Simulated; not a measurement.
Results of a calculation; reference values are marked as such.
Rf+, 103 electrons, occupied as [Rn] 5f14 6d1 7s2.

Level of theory: scalar-relativistic Kohn-Sham, PBEsol, spin-polarised, spherical densities, finite nucleus; open shells are filled with parallel spins first (spin-orbit coupling, left out, can overturn this in heavy ions); Fermi nuclear charge, rms radius 5.95 fm (estimated from 0.836 A^(1/3) + 0.57 fm) (a radial shooting solver on a logarithmic mesh with Libxc functionals).

Energy parts (eV):
part                       energy
total                 -1046331.37
kinetic                1308450.74
electron-nucleus      -2719848.69
Hartree                 380950.84
exchange-correlation    -15884.26

Orbitals (lengths in bohr, moments of r in powers of bohr; r(max) is where P^2 peaks):
orbital  occ.  eigenvalue (eV)      <r^2>    r(max)       <r^4>
1s down     1        -157604.9  0.0001812  0.006355   9.873e-08
1s up       1        -157604.9  0.0001812  0.006355   9.873e-08
2s up       1        -30978.24   0.002661   0.03948  0.00001263
2s down     1        -30978.22   0.002661   0.03948  0.00001263
2p up       3        -24417.33   0.002577   0.03521  0.00001338
2p down     3        -24417.31   0.002577   0.03521  0.00001338
3s up       1        -8123.910    0.01714    0.1130   0.0004452
3s down     1        -8123.907    0.01714    0.1130   0.0004452
3p up       3        -6350.877    0.01950    0.1191   0.0005951
3p down     3        -6350.874    0.01950    0.1191   0.0005951
3d up       5        -5097.558    0.01646   0.09804   0.0004699
3d down     5        -5097.550    0.01646   0.09804   0.0004699
4s up       1        -2219.473    0.07721    0.2503    0.008493
4s down     1        -2219.462    0.07721    0.2503    0.008493
4p up       3        -1643.519    0.09391    0.2740     0.01276
4p down     3        -1643.509    0.09391    0.2740     0.01276
4d up       5        -1165.932     0.1013    0.2764     0.01557
4d down     5        -1165.921     0.1013    0.2764     0.01557
4f up       7        -695.4945    0.09407    0.2349     0.01513
4f down     7        -695.4843    0.09407    0.2349     0.01513
5s up       1        -532.0550     0.3083    0.5050      0.1324
5s down     1        -532.0313     0.3083    0.5050      0.1324
5p up       3        -344.7667     0.4037    0.5694      0.2310
5p down     3        -344.7484     0.4037    0.5694      0.2310
5d up       5        -177.8327     0.5376    0.6318      0.4319
5d down     5        -177.8147     0.5374    0.6318      0.4315
6s up       1         -85.7600      1.455     1.046       3.040
6s down     1         -85.5824      1.450     1.045       3.016
6p up       3         -41.9877      2.385     1.282       8.590
6p down     3         -41.5990      2.369     1.279       8.471
5f up       7         -25.9667      1.068    0.7418       2.299
5f down     7         -25.8643      1.060    0.7416       2.248
7s up       1         -12.7823      10.11     2.640       152.1
7s down     1         -12.2043      10.35     2.654       160.5
6d up       1          -9.7288      6.937     1.882       86.64
6d down     0          -9.1231      7.086     1.873       92.16

The highest occupied level is 6d up at -9.729 eV. Spin moment in Bohr magnetons: 1. The density falls to 0.001 e/bohr^3 at r = 4.55 bohr. For comparison, the ionisation energy in NIST's Atomic Spectra Database is 14.35 eV (theoretical). In exact Kohn-Sham theory the highest level is minus the ionisation energy, but local and semilocal functionals leave it too shallow, through self-interaction and a potential that decays too fast; potentials with the right tail come closer. Summed over all electrons, <r^2> = 71.26 bohr^2, which gives a Langevin (diamagnetic) susceptibility term of -56.4 x 10^-6 cm^3/mol. The spin density at the nucleus is -2.39 e/bohr^3 (1s 0.00, 2s -0.78, 3s 0.33, 4s 0.32, 5s 0.42, 6s -20.93, 7s 18.24).

Timing: the calculation behind this took 0.41 s of wall time on one thread (processor not recorded).
